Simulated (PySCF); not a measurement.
The same groups moved round the core (azulene fluoro+boryl). All species are isolated molecules in the gas phase. One relaxed conformer stands for each flexible species; it need not be the lowest. Strings in code marks are SMILES.

Quantity: electronic energy of isomers of C10H8BF relative to `Bc1ccc2c(F)ccccc1-2`, in kcal/mol.

Level 1: PBE-D3(BJ)/def2-TZVP // B3LYP-D3(BJ)/def2-SVP (PySCF)
Level 2: PBE/6-31G* // B3LYP-D3(BJ)/def2-SVP (PySCF)
Level 3: HF/3-21G // B3LYP-D3(BJ)/def2-SVP (PySCF)
Level 4: HF/STO-3G // B3LYP-D3(BJ)/def2-SVP (PySCF)

```json
[
 {"species": "`Bc1ccc(F)cc2cccc1-2`", "level 1": "12.8", "level 2": "13.6", "level 3": "15.8", "level 4": "13.5"},
 {"species": "`Bc1c(F)cc2cccccc1-2`", "level 1": "0.28", "level 2": "0.32", "level 3": "-0.69", "level 4": "-3.02"},
 {"species": "`Bc1cc2cccc-2ccc1F`", "level 1": "5.74", "level 2": "5.48", "level 3": "5.51", "level 4": "4.73"},
 {"species": "`Bc1cc(F)cc2cccc-2c1`", "level 1": "7.47", "level 2": "7.96", "level 3": "9.73", "level 4": "8.98"},
 {"species": "`Bc1ccc(F)c2cccc-2c1`", "level 1": "4.97", "level 2": "5.00", "level 3": "4.77", "level 4": "5.04"},
 {"species": "`Bc1cc(F)c2cccccc1-2`", "level 1": "4.11", "level 2": "4.14", "level 3": "3.48", "level 4": "2.50"},
 {"species": "`Bc1cc2cccc(F)cc-2c1`", "level 1": "8.51", "level 2": "9.03", "level 3": "9.78", "level 4": "8.44"},
 {"species": "`Bc1c(F)cccc2cccc1-2`", "level 1": "15.3", "level 2": "15.7", "level 3": "13.3", "level 4": "13.3"},
 {"species": "`Bc1cc(F)ccc2cccc1-2`", "level 1": "11.6", "level 2": "12.3", "level 3": "14.4", "level 4": "12.5"},
 {"species": "`Bc1cc2cccccc-2c1F`", "level 1": "9.75", "level 2": "9.39", "level 3": "7.19", "level 4": "5.97"},
 {"species": "`Bc1cc2ccccc(F)c-2c1`", "level 1": "5.91", "level 2": "5.95", "level 3": "4.98", "level 4": "4.86"},
 {"species": "`Bc1cc2ccc(F)ccc-2c1`", "level 1": "5.56", "level 2": "5.93", "level 3": "5.89", "level 4": "4.78"}
]
```
